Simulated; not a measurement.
Values are calculated unless marked as measured or tabulated.
The berkelium ion Bk2+, configuration [Hg] 5f9 6p5.5 7p0.5 (fractional occupations, a model configuration).

Code: a radial shooting solver on a logarithmic mesh with Libxc functionals. Model: Dirac Kohn-Sham, BLYP, spin-unpolarised, spherical densities, finite nucleus; open shells fill j = l - 1/2 first; Fermi nuclear charge, rms radius 5.82 fm (estimated from 0.836 A^(1/3) + 0.57 fm).

Energy parts (eV):
part                       energy
total                  -876191.69
kinetic                1104815.22
electron-nucleus      -2289500.19
Hartree                 322907.02
exchange-correlation    -14413.74

Orbitals (lengths in bohr, moments of r in powers of bohr; r(max) is where P^2 peaks):
| orbital | occ. | eigenvalue (eV) | <r> | <r^4> | r(max) |
|---|---|---|---|---|---|
| 1s1/2 | 2 | -131725.1 | 0.01260 | 1.474e-07 | 0.007361 |
| 2s1/2 | 2 | -25122.18 | 0.05203 | 0.00001942 | 0.04471 |
| 2p1/2 | 2 | -24303.67 | 0.04176 | 0.00001088 | 0.03137 |
| 2p3/2 | 4 | -19306.37 | 0.05270 | 0.00002259 | 0.04098 |
| 3s1/2 | 2 | -6458.813 | 0.1358 | 0.0006894 | 0.1266 |
| 3p1/2 | 2 | -6077.691 | 0.1271 | 0.0005772 | 0.1167 |
| 3p3/2 | 4 | -4910.353 | 0.1467 | 0.0009808 | 0.1356 |
| 3d3/2 | 4 | -4305.216 | 0.1260 | 0.0006119 | 0.1038 |
| 3d5/2 | 6 | -4075.800 | 0.1317 | 0.0007096 | 0.1088 |
| 4s1/2 | 2 | -1705.982 | 0.2937 | 0.01362 | 0.2809 |
| 4p1/2 | 2 | -1529.868 | 0.2909 | 0.01365 | 0.2762 |
| 4p3/2 | 4 | -1217.454 | 0.3288 | 0.02192 | 0.3123 |
| 4d3/2 | 4 | -937.2676 | 0.3234 | 0.02227 | 0.2992 |
| 4d5/2 | 6 | -880.9169 | 0.3344 | 0.02529 | 0.3094 |
| 4f5/2 | 6 | -511.8066 | 0.3190 | 0.02462 | 0.2598 |
| 4f7/2 | 8 | -496.4768 | 0.3243 | 0.02616 | 0.2642 |
| 5s1/2 | 2 | -398.5952 | 0.6020 | 0.2299 | 0.5755 |
| 5p1/2 | 2 | -327.1904 | 0.6219 | 0.2688 | 0.5886 |
| 5p3/2 | 4 | -248.5778 | 0.7024 | 0.4378 | 0.6617 |
| 5d3/2 | 4 | -143.7087 | 0.7747 | 0.7004 | 0.7053 |
| 5d5/2 | 6 | -132.0248 | 0.8027 | 0.8099 | 0.7287 |
| 6s1/2 | 2 | -70.2014 | 1.330 | 5.639 | 1.215 |
| 6p1/2 | 2 | -49.2198 | 1.482 | 9.110 | 1.319 |
| 6p3/2 | 3.5 | -36.8765 | 1.738 | 17.42 | 1.528 |
| 5f5/2 | 6 | -20.2796 | 1.199 | 6.932 | 0.8907 |
| 5f7/2 | 3 | -18.8030 | 1.240 | 8.220 | 0.9096 |
| 7s1/2 | 0 | -16.4253 | 3.304 | 211.7 | 2.979 |
| 6d3/2 | 0 | -15.1183 | 2.576 | 97.36 | 2.093 |
| 6d5/2 | 0 | -14.3344 | 2.701 | 116.6 | 2.201 |
| 7p1/2 | 0.5 | -12.1998 | 3.903 | 416.5 | 3.504 |
| 7p3/2 | 0 | -10.5733 | 4.415 | 671.7 | 4.021 |

The highest occupied level is 7p1/2 at -12.200 eV. The configuration is held as typed, so some empty levels lie below it. The density falls to 0.001 e/bohr^3 at r = 4.08 bohr. The electron density at the nucleus is 9.456e+06 e/bohr^3.

Time and hardware: the run behind this took 0.25 s of wall time on one thread (processor not recorded).
